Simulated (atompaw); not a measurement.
## Plane-wave convergence, PAW (atompaw) potential for thulium (Tm)

```
Element                 : Tm (Z = 69)
Generator               : atompaw 4.2.0.5
Type                    : PAW
Functional              : LDA (PW92)
Relativity              : scalar-relativistic
Frozen core             : [Kr] 4d10 4f12
Valence charge          : 11
Reference configuration : 5s2 5p6 5d0 6s0 6p0 (charge +3)
Partial waves           : 5s (bound); 6s (bound, empty); 5p (bound); 6p (bound, empty); 5d (bound, empty); 5d channel at -0.75 Ry
Local potential         : bessel scheme, radius 2.75 bohr
Core correction         : smooth core density matched at 2.65 bohr
Augmentation charge     : besselshape compensation charge, radius 2.95 bohr; PAW radius 3.00 bohr; waves and projectors: bloechl
```

The pseudo-atom Hamiltonian at the reference potential is diagonalised in spherical Bessel functions j_l(qr) that vanish at 20 bohr, with q² up to the cutoff. All-electron valence levels (Ry): 5s -6.1864, 6s -1.7595, 5p -4.1542, 6p -1.3004, 5d -1.8560.

How do the lowest levels (Ry) of each channel move with the cutoff, and are there ghosts?

| cutoff (Ry) | s #1 | s #2 | s #3 | p #1 | p #2 | d #1 | d #2 | f #1 | Σ f·Δε (mRy) |
| --- | --- | --- | --- | --- | --- | --- | --- | --- | --- |
| 8 | -6.1038 | -1.7300 | -0.7915 | -4.0228 | -1.2058 | -1.7933 | -0.7368 | -0.6310 | 953.5 |
| 12 | -6.1750 | -1.7567 | -0.8001 | -4.1263 | -1.2740 | -1.8447 | -0.7585 | -0.6312 | 190.1 |
| 15 | -6.1828 | -1.7588 | -0.8006 | -4.1479 | -1.2941 | -1.8520 | -0.7630 | -0.6312 | 45.1 |
| 21 | -6.1862 | -1.7595 | -0.8008 | -4.1536 | -1.2998 | -1.8558 | -0.7659 | -0.6312 | 4.0 |
| 25 | -6.1863 | -1.7595 | -0.8008 | -4.1541 | -1.3003 | -1.8560 | -0.7660 | -0.6312 | 0.6 |
| 35 | -6.1864 | -1.7595 | -0.8008 | -4.1542 | -1.3004 | -1.8560 | -0.7661 | -0.6312 | 0.0 |
| 400 | -6.1864 | -1.7595 | -0.8008 | -4.1542 | -1.3004 | -1.8560 | -0.7661 | -0.6312 | 0.0 |

Result: no extra level below or beside the all-electron valence levels (s, p, d, f tested); 10 mRy is reached at 21 Ry and 1 mRy at 25 Ry.

Run time: the atompaw run behind this took 21 s (wall time) on one thread (processor not recorded).
